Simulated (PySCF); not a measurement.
Mean polarisability (bohr³) of eight silicon and germanium compounds: PBE beside M06-2X, computed with PySCF for isolated molecules in the bases named; differences from unrounded values. The eight are the first of their class met in an unordered collection, after screening for sound electronic states; none was chosen by its value. Each molecule has one DFT geometry for both levels.

```csv
molecule,basis,M06-2X
"Si(H)2(vinyl)(OMe) (C₃H₈OSi), SMILES C=C[SiH2]OC",def2-TZVP,64.6
"Se(Me)(OSiH3) (CH6OSeSi), SMILES C[Se]O[SiH3]",def2-TZVP,67.0
"FH3S3Si, SMILES F[Si](S)(S)S",def2-TZVP,78.9
"Si(F)(OH)(SH)2 (FH₃OS₂Si), SMILES O[Si](F)(S)S",def2-TZVP,62.8
"ethenoxy(silyl)silane (C₂H₈OSi₂), SMILES C=CO[SiH2][SiH3]",def2-TZVP,81.7
"C3H9ClSi2, SMILES C/C=C(/[SiH3])[SiH2]Cl",def2-TZVP,100.2
"C2H10O2Si2, SMILES O[Si@@H](C[SiH3])OC",def2-TZVP,80.9
"Si(Me)2(Cl)2 (C2H6Cl2Si), SMILES C[Si](C)(Cl)Cl",def2-TZVP,71.2
```

### Question
Estimate the PBE values and say how PBE differs from M06-2X over the set. (An estimate is asked for; the answer gives what the named calculation found.)

### Answer

```
molecule                                                     PBE  difference
---------------------------------------------------------  -----  ----------
Si(H)2(vinyl)(OMe) (C₃H₈OSi), SMILES C=C[SiH2]OC            68.0         3.4
Se(Me)(OSiH3) (CH6OSeSi), SMILES C[Se]O[SiH3]               70.3         3.4
FH3S3Si, SMILES F[Si](S)(S)S                                82.2         3.3
Si(F)(OH)(SH)2 (FH₃OS₂Si), SMILES O[Si](F)(S)S              65.8         3.0
ethenoxy(silyl)silane (C₂H₈OSi₂), SMILES C=CO[SiH2][SiH3]   86.0         4.4
C3H9ClSi2, SMILES C/C=C(/[SiH3])[SiH2]Cl                   105.3         5.1
C2H10O2Si2, SMILES O[Si@@H](C[SiH3])OC                      85.9         5.0
Si(Me)2(Cl)2 (C2H6Cl2Si), SMILES C[Si](C)(Cl)Cl             74.2         3.0
```
PBE lies below M06-2X in 0 and above it in 8 of the eight; the mean signed difference is 3.8 and the largest 5.1 bohr³.
